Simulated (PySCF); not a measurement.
An unknown is described by computed data only.

Formula: C5H8O2.

| Quantity | Value |
| --- | --- |
| Rotational structure | rotational constants A, B, C: 3.942, 1.920, 1.707 GHz [GFN2-xTB] |
| Triplet | lowest triplet excitation (Tamm–Dancoff): 4.47 eV [TDA PBE0/def2-SVPD] |
| 1H NMR | chemical shifts (computed TMS as zero) by class: 6.15 (1 H), 5.91 (1 H), 5.43 (1 H), 5.34 (1 H), 2.50 (2 H), 2.38 (2 H) ppm [GIAO PBE0/pcSseg-1] |
| UV, first state | lowest singlet excitation: 5.85 eV (212 nm, f = 0.001) [TDDFT PBE0/def2-SVPD] |
| NMR, other nuclei | isotropic shieldings of nuclei other than C and H, by class: -97 (1 O), 114 (1 O) ppm [GIAO PBE0/pcSseg-1] |
| 13C NMR | chemical shifts (computed TMS as zero) by class: 177.8 (1 C), 146.5 (1 C), 123.4 (1 C), 37.8 (1 C), 37.7 (1 C) ppm [GIAO PBE0/pcSseg-1] |

The electronic properties come from PySCF, for the isolated species, density fitting. Levels stand in brackets. Isolated species at its GFN2-xTB geometry (one conformer only). Each NMR value is the plain mean over a class of atoms that symmetry, rotation or inversion makes alike.

Question: Give a SMILES that accounts for the data.

Answer: Numbering: `[CH2:1]=[CH:2][CH2:3][CH2:4][C:5](=[O:6])[OH:7]`. Its formula, C5H8O2, gives 2 degrees of unsaturation: 0 rings and 2 π bonds in the structure found. 5 carbons fall into 5 classes; from least to most shielded: carboxylic acid carbon [C5] (177.8 ppm), alkene CH carbon [C2] (146.5 ppm), terminal =CH2 carbon [C1] (123.4 ppm), allylic carbon [C3] (37.8 ppm), sp3 carbon next to a carbonyl [C4] (37.7 ppm). Hydrogen classes from least to most shielded: 1 H on an alkene CH carbon, C2 (6.15 ppm), 1 H on an acid hydroxyl oxygen, O7 (5.91 ppm), 1 H on a terminal =CH2 carbon, C1 (5.43 ppm), 1 H on a terminal =CH2 carbon, C1 (5.34 ppm), 2 H on an allylic carbon, C3 (2.50 ppm), 2 H on an sp3 carbon next to a carbonyl, C4 (2.38 ppm). The other shieldings belong to: -97 ppm, acid carbonyl oxygen [O6]; 114 ppm, acid hydroxyl oxygen [O7]. The optimised geometry has point group C1 and is an asymmetric top. Structure: allylacetic acid, `C=CCCC(=O)O`. Computed isomers that give other values at the same levels: `COC(=O)C1CC1` (13C chemical shifts (computed TMS as zero) by class: 182.9 (1 C), 54.1 (1 C), 15.5 (1 C), 11.1 (2 C) ppm); `C/C=C(\C)C(=O)O` (13C chemical shifts (computed TMS as zero) by class: 171.5 (1 C), 148.1 (1 C), 133.4 (1 C), 18.4 (1 C), 14.6 (1 C) ppm); `C=CC(=O)OCC` (lowest singlet excitation: 4.86 eV (255 nm, f = 0.000)). The assignments are read from this structure; whether some other isomer fits the data as well wasn't checked.

Conformer computed: `[CH2:1]=[CH:2][CH2:3][CH2:4][C:5](=[O:6])[OH:7]`: C1–C2–C3–C4 116°, C2–C3–C4–C5 -64°, C3–C4–C5–O6 -77°, H–O7–C5–C4 -177°.

Wall time of the runs with 15 atoms in the input: PBE0/pcSseg-1 NMR shielding (3 runs), 12 to 40 s each; TDDFT PBE0/def2-SVPD (2 runs), 19 to 27 s each. They ran on one thread of Intel Xeon 6975P-C (where recorded). This isn't a like-for-like benchmark. Some hosts were shared with other jobs, which can slow a run.
